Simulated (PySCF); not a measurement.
CH7AlO3Si, SMILES [SiH2]([O][Al]([OH])[OH])C. Atoms are numbered in the order given.

```xyz
13

Si    -1.6314     0.8517     0.5050
C     -3.0446    -0.3545     0.7616
O     -0.2646     0.0275     0.0693
Al     1.3393    -0.2676    -0.3745
O      1.8991    -1.8412    -0.6814
O      2.4161     1.0343    -0.5171
H     -1.3840     1.6088     1.7697
H     -1.9955     1.8287    -0.5660
H     -3.2546    -0.9174    -0.1622
H     -2.8048    -1.0788     1.5568
H     -3.9645     0.1797     1.0524
H      1.3552    -2.6314    -0.6231
H      3.3386     0.9279    -0.7656
```

Coordinates come from a B3LYP-D3(BJ)/def2-SVP optimisation. The structure was generated by enumeration; whether it is a known compound was not checked. One conformer was computed; it need not be the lowest.

Computed with PBE0/def2-TZVP (PySCF).

Atomic charges (e):

```
atom    IAO  Mulliken  meta-Löwdin
----  -----  --------  -----------
Si1    1.05      0.35         0.90
C2    -0.75     -0.50        -0.62
O3    -0.92     -0.35          ___
Al4    1.42      0.65         1.32
O5    -0.85     -0.56        -0.79
O6    -0.84     -0.56        -0.79
H7    -0.16     -0.05          ___
H8    -0.16     -0.05          ___
H9     0.16      0.14          ___
H10    0.16      0.14          ___
H11    0.16      0.14          ___
H12    0.37      0.32          ___
H13    0.37      0.32          ___
```

### Question
What belongs in the gaps? (The exact figures need the calculation; the answer reports its results.)

### Answer

- O3, meta-Löwdin: -0.86
- H7, meta-Löwdin: -0.13
- H8, meta-Löwdin: -0.13
- H9, meta-Löwdin: 0.13
- H10, meta-Löwdin: 0.13
- H11, meta-Löwdin: 0.13
- H12, meta-Löwdin: 0.35
- H13, meta-Löwdin: 0.36
